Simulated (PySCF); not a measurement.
Geometry (Å), atoms numbered from 1 in this order:
```xyz
9

Pt    0.011   -0.008    0.000
C    -0.004   -0.013    1.936
S    -0.015   -0.016    3.481
C     1.838   -0.021   -0.639
S     3.295   -0.032   -1.150
C    -0.883    1.586   -0.639
S    -1.593    2.859   -1.151
C    -0.900   -1.582   -0.664
S    -1.617   -2.841   -1.200
```

Geometry: PBE0-D3(BJ)/def2-SVP; GIAO absolute shieldings from PySCF, gas phase, scalar relativity only through the core potential, averaged over equivalent atoms.

At KT2/pcSseg-1 (def2-TZVP on Pt) (204 basis functions, 120 s wall time on 1 thread of an Intel Xeon, shared host):
```json
{"atoms": "C2/C4/C6/C8", "σ (ppm)": "-118.5"}
{"atoms": "S3/S5/S7/S9", "σ (ppm)": "118.0"}
```

Estimate the result of repeating the calculation with PBE0/pcSseg-1 (def2-TZVP on Pt).

Results:


```tsv
atoms	σ at PBE0/pcSseg-1 (def2-TZVP on Pt)	change
C2/C4/C6/C8	-158.0	-39.5
S3/S5/S7/S9	56.4	-61.6
```

The largest change is at S3/S5/S7/S9 (sulfur bonded to C). Cost: 204 basis functions, 3 min wall time (2.1 min CPU) on 1 thread of an Intel Xeon, shared host.

Pt is described by an effective core potential, so it has no shielding of its own here; spin–orbit effects on the atoms bonded to it, which can be large, are absent, and the values of these neighbours are rough.
